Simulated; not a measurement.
The same path of Cl3HSn + ClH (7 atoms, charge 0, multiplicity 1) was run twice with different band settings. Lost on the way: Sn1–H2, Cl6–H7. Made: Sn1–Cl6, H2–H7.

The calculation used RKS B3LYP-D4/def2-SVP.

Relaxed end points:

```xyz
7
Properties=species:S:1:pos:R:3
Sn 0.324 0.000 -0.176
H 0.405 0.000 1.525
Cl 2.506 0.000 -1.052
Cl -0.741 1.901 -1.044
Cl -0.741 -1.901 -1.044
Cl -2.866 0.000 1.592
H -2.492 0.000 2.828
```

```xyz
7
Properties=species:S:1:pos:R:3
Sn -0.620 0.000 -0.813
H 0.128 0.000 3.324
Cl 1.407 0.000 0.348
Cl -0.738 1.909 -2.151
Cl -0.738 -1.910 -2.151
Cl -2.414 0.000 0.682
H -0.630 0.000 3.389
```

Common settings: movable images 7; spring 5.0 eV/Å²; start path through a guess of the saddle point; force threshold 0.05 eV/Å; iteration limit 60; end points relaxed.

| run | climbing image | optimiser |
| --- | --- | --- |
| 1 | yes | quadratic models (default) |
| 2 | from the first iteration | fire |

(1) What does each run give, and how far can it be trusted?

Results:

(1) Run 1: converged after 15 iterations, highest image 1.364 eV above the first end. A vibrational analysis at the climbing image gives one clearly imaginary mode, 1164i cm⁻¹: a first-order saddle point.
Run 2: converged after 53 iterations, highest image 1.366 eV above the first end. Another band between the same ends (7 images) ends at a top of the same energy, where a vibrational analysis finds 1 clearly imaginary mode.
The orbitals stay closed-shell, which can raise the energy where a bond breaks towards radicals; this wasn't checked here.

Wall-clock times: B3LYP-D4/def2-SVP relaxation (2 runs, 7 atoms), 15 to 24 s each; B3LYP-D4/def2-SVP vibrational analysis, 37 s; B3LYP-D4/def2-SVP path search (2 runs, 7 atoms), 3.6 to 12 min each. They ran on 4 threads of Arm Neoverse V1. Launch command: `dft run input.yaml --threads 4 --pin off --max-ram 5120MiB --backend cpu --events-out ev --progress --plain --runs-dir out`. This isn't a like-for-like benchmark. The hosts were shared, so the times are rough. The program was a development build.
